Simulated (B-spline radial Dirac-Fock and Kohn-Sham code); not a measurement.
Diagram lines of Sg

System: atomic seaborgium in the configuration [Rn] 5f14 6d4 7s2 (predicted ground configuration).

The run's input, task.json:

```json
{"items": [{
  "Z": 106,
  "q": 0,
  "cfg": [[1, 0, 2], [2, 0, 2], [2, 1, 6], [3, 0, 2], [3, 1, 6], [3, 2, 10], [4, 0, 2], [4, 1, 6], [4, 2, 10], [4, 3, 14], [5, 0, 2], [5, 1, 6], [5, 2, 10], [5, 3, 14], [6, 0, 2], [6, 1, 6], [6, 2, 4], [7, 0, 2]],
  "A": 269,
  "rrms": 5.9666,
  "do": ["binding"],
  "screen": [6, 2]
}]}
```

Command: `python xray_run.py task.json out`

Method: Dirac-Fock ΔSCF + Breit + QED. Computed with an atomic code on a B-spline grid. A line energy is the difference of two single-hole energies; the list is a selection of electric-dipole transitions between resolved j subshells. Electron correlation is not included.

```tsv
line	energy (keV)	wavelength (Å)
Kβ2'	163.047	0.076042
Kβ2''	162.516	0.076290
Kβ1	158.376	0.078285
Kβ3	156.484	0.079231
Kα1	140.819	0.088045
Kα2	132.950	0.093256
Lγ4	32.457	0.38200
Lγ6	31.568	0.39275
Lγ3	31.130	0.39828
Lγ2	30.599	0.40519
Lγ1	30.447	0.40721
Lγ5	29.341	0.42256
Lβ3	26.459	0.46859
Lβ1	26.151	0.47412
Lβ4	24.567	0.50468
Lβ5	23.720	0.52270
Lβ7	23.315	0.53178
Lη	23.058	0.53770
Lβ2	22.668	0.54695
Lβ15	22.578	0.54914
Lβ6	21.472	0.57742
Lα1	18.623	0.66575
Lα2	18.282	0.67819
Lℓ	15.189	0.81628
Mγ	5.1111	2.4258
Mβ	4.8480	2.5575
Mα1	4.5316	2.7360
Mα2	4.5063	2.7513
Mζ1	3.6052	3.4390
Mζ2	3.4160	3.6295
```
